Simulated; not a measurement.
Results of a calculation; reference values are marked as such.
All-electron atom: the radium ion Ra2+ in [Rn]. Code: a radial shooting solver on a logarithmic mesh with Libxc functionals. Model: scalar-relativistic Kohn-Sham, BLYP, spin-polarised, spherical densities, finite nucleus; Fermi nuclear charge, rms radius 5.7211 fm.

Normalised radial functions P(r) = r R(r), r in bohr:

r,5d,6s,6p
0.002534,0.0002,0.0922,0.0072
0.003406,0.0005,0.1042,0.0115
0.00458,0.0011,0.1129,0.0182
0.006158,0.0024,0.1144,0.0284
0.008279,0.0051,0.1036,0.0434
0.01113,0.0108,0.0748,0.0642
0.01496,0.0225,0.0237,0.0905
0.02012,0.0452,-0.0477,0.1189
0.02705,0.0869,-0.1241,0.1399
0.03666,0.1586,-0.1725,0.1356
0.04929,0.2597,-0.1434,0.0846
0.06627,0.3723,-0.0135,-0.0203
0.08909,0.4355,0.1657,-0.1444
0.1198,0.3487,0.2441,-0.1963
0.161,0.0414,0.0808,-0.0834
0.2165,-0.3900,-0.2322,0.1534
0.2911,-0.6276,-0.3276,0.2799
0.3914,-0.3590,0.0203,0.0849
0.5304,0.3659,0.4644,-0.2989
0.7131,1.0078,0.3693,-0.4078
0.9588,1.1383,-0.2747,-0.0364
1.289,0.8009,-0.8447,0.5215
1.733,0.3728,-0.8798,0.8139
2.33,0.1113,-0.5296,0.6978
3.133,0.0195,-0.1921,0.3830
4.212,0.0017,-0.0394,0.1325
5.663,0.0001,-0.0039,0.0255

5d: eigenvalue -81.348 eV, 2 radial nodes at r = 0.166, 0.461 bohr, <r> = 0.996 bohr, 90 % of the charge inside 1.46 bohr. 6s: eigenvalue -47.019 eV, 5 radial nodes at r = 0.0166, 0.0678, 0.174, 0.387, 0.857 bohr, <r> = 1.67 bohr, 90 % of the charge inside 2.38 bohr. 6p: eigenvalue -28.455 eV, 4 radial nodes at r = 0.0631, 0.180, 0.419, 0.978 bohr, <r> = 2.07 bohr, 90 % of the charge inside 2.99 bohr.

Time and hardware: the run behind this took 0.27 s of wall time on one thread (processor not recorded).
